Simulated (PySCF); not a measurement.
Isomers of C5H11NO2Si, mass 145.056 u with the commonest isotopes. Method: PBE0/pcSseg-1 in PySCF (dipole) on a GFN2-xTB geometry, gas phase. One conformer each, none proved a minimum here; rigid rotors.

**Question.** Order these by rotational constant C, smallest first.
A. `[CH3:1]/[C:2](=[N:3]/[SiH3:4])[C@@H:5]([CH3:6])[O:7][CH:8]=[O:9]` with C1–C2–C5–C6 100°, C2–C5–O7–C8 66°, C5–O7–C8–O9 2°
B. `[CH3:1][Si@@H:2]1[NH:3][CH2:4][CH2:5][C@H:6]1[C:7](=[O:8])[OH:9]` with C5–C6–C7–O8 21°, C6–C7–O9–H -177°, C1–Si2–N3–C4 -131°, Si2–N3–C4–C5 36°, N3–C4–C5–C6 -43°, C4–C5–C6–C7 -84°
C. `[CH3:1][O:2][SiH2:3][C:4](=[O:5])[NH:6][CH:7]1[CH2:8][CH2:9]1` with C1–O2–Si3–C4 180°, O2–Si3–C4–O5 -179°, Si3–C4–N6–C7 180°, C4–N6–C7–C8 -144°
D. `[CH2:1]=[CH:2][Si:3]1([NH2:4])[O:5][CH2:6][CH2:7][CH2:8][O:9]1` with C1–C2–Si3–N4 1°, C2–Si3–N4–H 66° and -66°, C2–Si3–O5–C6 -128°, Si3–O5–C6–C7 -24°, O5–C6–C7–C8 61°, C6–C7–C8–O9 -61°
E. `[CH3:1][CH2:2][C@@H:3]1[CH2:4][Si@H:5]([C:6]([NH2:7])=[O:8])[O:9]1` with C1–C2–C3–C4 -73°, C4–Si5–C6–N7 -75°, Si5–C6–N7–H -175° and -8°

**Answer.** C (583.5 MHz), E (683.9 MHz), B (888.1 MHz), D (975.3 MHz), A (1059 MHz).

**Question.** Order these by rotational constant A, largest first.
A. `[CH3:1][Si@@H:2]1[NH:3][CH2:4][CH2:5][C@H:6]1[C:7](=[O:8])[OH:9]` with C5–C6–C7–O8 21°, C6–C7–O9–H -177°, C1–Si2–N3–C4 -131°, Si2–N3–C4–C5 36°, N3–C4–C5–C6 -43°, C4–C5–C6–C7 -84°
B. `[CH3:1][CH2:2][C@@H:3]1[CH2:4][Si@H:5]([C:6]([NH2:7])=[O:8])[O:9]1` with C1–C2–C3–C4 -73°, C4–Si5–C6–N7 -75°, Si5–C6–N7–H -175° and -8°
C. `[CH3:1]/[C:2](=[N:3]/[SiH3:4])[C@@H:5]([CH3:6])[O:7][CH:8]=[O:9]` with C1–C2–C5–C6 100°, C2–C5–O7–C8 66°, C5–O7–C8–O9 2°
D. `[CH2:1]=[CH:2][Si:3]1([NH2:4])[O:5][CH2:6][CH2:7][CH2:8][O:9]1` with C1–C2–Si3–N4 1°, C2–Si3–N4–H 66° and -66°, C2–Si3–O5–C6 -128°, Si3–O5–C6–C7 -24°, O5–C6–C7–C8 61°, C6–C7–C8–O9 -61°
E. `[CH3:1][O:2][SiH2:3][C:4](=[O:5])[NH:6][CH:7]1[CH2:8][CH2:9]1` with C1–O2–Si3–C4 180°, O2–Si3–C4–O5 -179°, Si3–C4–N6–C7 180°, C4–N6–C7–C8 -144°

**Answer.** B (2973 MHz), D (2514 MHz), E (2254 MHz), A (1893 MHz), C (1449 MHz).

**Question.** Order these by out-of-plane moment Σ m c² = (Ia + Ib − Ic)/2, largest first.
A. `[CH3:1][CH2:2][C@@H:3]1[CH2:4][Si@H:5]([C:6]([NH2:7])=[O:8])[O:9]1` with C1–C2–C3–C4 -73°, C4–Si5–C6–N7 -75°, Si5–C6–N7–H -175° and -8°
B. `[CH3:1]/[C:2](=[N:3]/[SiH3:4])[C@@H:5]([CH3:6])[O:7][CH:8]=[O:9]` with C1–C2–C5–C6 100°, C2–C5–O7–C8 66°, C5–O7–C8–O9 2°
C. `[CH3:1][Si@@H:2]1[NH:3][CH2:4][CH2:5][C@H:6]1[C:7](=[O:8])[OH:9]` with C5–C6–C7–O8 21°, C6–C7–O9–H -177°, C1–Si2–N3–C4 -131°, Si2–N3–C4–C5 36°, N3–C4–C5–C6 -43°, C4–C5–C6–C7 -84°
D. `[CH3:1][O:2][SiH2:3][C:4](=[O:5])[NH:6][CH:7]1[CH2:8][CH2:9]1` with C1–O2–Si3–C4 180°, O2–Si3–C4–O5 -179°, Si3–C4–N6–C7 180°, C4–N6–C7–C8 -144°
E. `[CH2:1]=[CH:2][Si:3]1([NH2:4])[O:5][CH2:6][CH2:7][CH2:8][O:9]1` with C1–C2–Si3–N4 1°, C2–Si3–N4–H 66° and -66°, C2–Si3–O5–C6 -128°, Si3–O5–C6–C7 -24°, O5–C6–C7–C8 61°, C6–C7–C8–O9 -61°

**Answer.** B (144.24 u·Å²), E (92.38 u·Å²), A (57.60 u·Å²), C (55.65 u·Å²), D (24.43 u·Å²).

| SMILES | point group | Ia (u·Å²) | Ib (u·Å²) | Ic (u·Å²) | κ | μa (D) | μb (D) | μc (D) |
| --- | --- | --- | --- | --- | --- | --- | --- | --- |
| C/C(=N/[SiH3])[C@@H](C)OC=O | C1 | 348.79 | 416.84 | 477.14 | -0.21 | 1.09 | 1.02 | 2.35 |
| CC[C@@H]1C[Si@H](C(N)=O)O1 | C1 | 169.96 | 684.25 | 739.01 | -0.95 | 3.06 | 1.54 | 0.02 |
| C=C[Si]1(N)OCCCO1 | Cs | 201.00 | 501.93 | 518.16 | -0.96 | 0.60 | 0.00 | 0.27 |
| C[Si@@H]1NCC[C@H]1C(=O)O | C1 | 266.92 | 413.44 | 569.06 | -0.33 | 1.39 | 0.72 | 0.30 |
| CO[SiH2]C(=O)NC1CC1 | near Cs | 224.25 | 690.75 | 866.13 | -0.82 | 1.27 | 4.08 | 0.02 |

Cost: 5 timed runs behind this (PBE0/pcSseg-1 NMR shielding; inputs of 20 atoms) took 37 s to 2.7 min of wall time each (median 56 s), on one thread of various Arm Neoverse and Intel Xeon processors. The hosts were shared with other jobs.
